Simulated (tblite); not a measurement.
Parent: `[CH2:1]1[CH2:2][C@@H:3]([N:4]2[CH2:5][CH2:6]2)[SiH2:7]1` with C2–C3–N4–C5 148°, Si7–C1–C2–C3 14°, C1–C2–C3–N4 -144°, C3–N4–C5–C6 -110°, C2–C3–Si7–C1 11°, C5H11NSi.

The geometries are computed with GFN2-xTB (gas phase). One conformer each, not checked by frequencies here.

```csv
coordinate of the parent,value
C1–C2,1.541 Å
C2–C3,1.542 Å
C3–N4,1.437 Å
N4–C5,1.436 Å
C5–C6,1.478 Å
C3–Si7,1.941 Å
C1–Si7,1.909 Å
N4–C6,1.437 Å
C2–C1–Si7,91.7°
C1–C2–C3,99.6°
C2–C3–N4,114.0°
C2–C3–Si7,90.5°
N4–C3–Si7,125.7°
C3–N4–C5,119.0°
C3–N4–C6,119.7°
C5–N4–C6,61.9°
N4–C5–C6,59.1°
N4–C6–C5,59.0°
C1–Si7–C3,75.4°
```

Problem. How does the shared frame change in `[NH2:1][CH2:2][C@:3]1([N:4]2[CH2:5][CH2:6]2)[CH2:7][CH2:8][SiH2:9]1` with H–N1–C2–C3 -74° and 167°, N1–C2–C3–N4 -163°, C2–C3–N4–C5 -94°, C3–N4–C5–C6 -112°, C2–C3–C7–C8 -103°, C3–C7–C8–Si9 -10°, C7–C8–Si9–C3 8°, C6H14N2Si? Atoms pair as C1 = C8, C2 = C7, C3 = C3, N4 = N4, C5 = C5, C6 = C6, Si7 = Si9 (parent first).

Solution. 
| parent | relative | value in the relative | change |
| --- | --- | --- | --- |
| C1–C2 | C8–C7 | 1.541 Å | 0.000 |
| C2–C3 | C7–C3 | 1.553 Å | +0.011 |
| C3–N4 | C3–N4 | 1.443 Å | +0.006 |
| N4–C5 | N4–C5 | 1.440 Å | +0.004 |
| C5–C6 | C5–C6 | 1.480 Å | +0.002 |
| C3–Si7 | C3–Si9 | 1.929 Å | -0.012 |
| C1–Si7 | C8–Si9 | 1.912 Å | +0.003 |
| N4–C6 | N4–C6 | 1.435 Å | -0.002 |
| C2–C1–Si7 | C7–C8–Si9 | 91.6° | -0.1 |
| C1–C2–C3 | C8–C7–C3 | 100.1° | +0.5 |
| C2–C3–N4 | C7–C3–N4 | 119.2° | +5.2 |
| C2–C3–Si7 | C7–C3–Si9 | 90.6° | +0.1 |
| N4–C3–Si7 | N4–C3–Si9 | 117.5° | -8.2 |
| C3–N4–C5 | C3–N4–C5 | 122.0° | +3.0 |
| C3–N4–C6 | C3–N4–C6 | 122.2° | +2.5 |
| C5–N4–C6 | C5–N4–C6 | 62.0° | +0.1 |
| N4–C5–C6 | N4–C5–C6 | 58.8° | -0.3 |
| N4–C6–C5 | N4–C6–C5 | 59.2° | +0.2 |
| C1–Si7–C3 | C8–Si9–C3 | 76.3° | +0.9 |

Of the parent's bonds, C2–C3 and C3–Si7 change most and about equally (-0.012 to +0.011 Å). Bonds of the relative outside the shared frame: N1–C2 1.454, C2–C3 1.526 Å. Point group C1 → C1.

Problem. How does the shared frame change in `[CH2:1]=[CH:2][C@@:3]1([N:4]2[CH2:5][CH2:6]2)[CH2:7][CH2:8][SiH2:9]1` with C1–C2–C3–N4 -161°, C2–C3–N4–C5 94°, C3–N4–C5–C6 113°, C2–C3–C7–C8 102°, C3–C7–C8–Si9 12°, C7–C8–Si9–C3 -10°, C7H13NSi? Atoms pair as C1 = C8, C2 = C7, C3 = C3, N4 = N4, C5 = C5, C6 = C6, Si7 = Si9 (parent first).

Solution. 
```json
{"parent": "C1–C2", "relative": "C8–C7", "value in the relative": "1.541 Å", "change": "0.000"}
{"parent": "C2–C3", "relative": "C7–C3", "value in the relative": "1.553 Å", "change": "+0.011"}
{"parent": "C3–N4", "relative": "C3–N4", "value in the relative": "1.446 Å", "change": "+0.009"}
{"parent": "N4–C5", "relative": "N4–C5", "value in the relative": "1.439 Å", "change": "+0.003"}
{"parent": "C5–C6", "relative": "C5–C6", "value in the relative": "1.481 Å", "change": "+0.003"}
{"parent": "C3–Si7", "relative": "C3–Si9", "value in the relative": "1.945 Å", "change": "+0.004"}
{"parent": "C1–Si7", "relative": "C8–Si9", "value in the relative": "1.910 Å", "change": "+0.001"}
{"parent": "N4–C6", "relative": "N4–C6", "value in the relative": "1.434 Å", "change": "-0.003"}
{"parent": "C2–C1–Si7", "relative": "C7–C8–Si9", "value in the relative": "91.7°", "change": "0.0"}
{"parent": "C1–C2–C3", "relative": "C8–C7–C3", "value in the relative": "100.2°", "change": "+0.6"}
{"parent": "C2–C3–N4", "relative": "C7–C3–N4", "value in the relative": "119.2°", "change": "+5.2"}
{"parent": "C2–C3–Si7", "relative": "C7–C3–Si9", "value in the relative": "90.1°", "change": "-0.4"}
{"parent": "N4–C3–Si7", "relative": "N4–C3–Si9", "value in the relative": "114.7°", "change": "-11.0"}
{"parent": "C3–N4–C5", "relative": "C3–N4–C5", "value in the relative": "121.9°", "change": "+2.9"}
{"parent": "C3–N4–C6", "relative": "C3–N4–C6", "value in the relative": "122.8°", "change": "+3.1"}
{"parent": "C5–N4–C6", "relative": "C5–N4–C6", "value in the relative": "62.1°", "change": "+0.2"}
{"parent": "N4–C5–C6", "relative": "N4–C5–C6", "value in the relative": "58.8°", "change": "-0.3"}
{"parent": "N4–C6–C5", "relative": "N4–C6–C5", "value in the relative": "59.1°", "change": "+0.1"}
{"parent": "C1–Si7–C3", "relative": "C8–Si9–C3", "value in the relative": "76.0°", "change": "+0.6"}
```

Of the parent's bonds, C2–C3 changes most (+0.011 Å). Bonds of the relative outside the shared frame: C1=C2 1.323, C2–C3 1.489 Å. Point group C1 → C1.

Time and hardware: 3 timed runs behind this (GFN2-xTB geometry optimisation; inputs of 18 to 23 atoms) took 1.1 to 3.7 s of wall time each, on one thread of Arm Neoverse N1 or Arm Neoverse V2. The hosts were shared, so the times are rough.
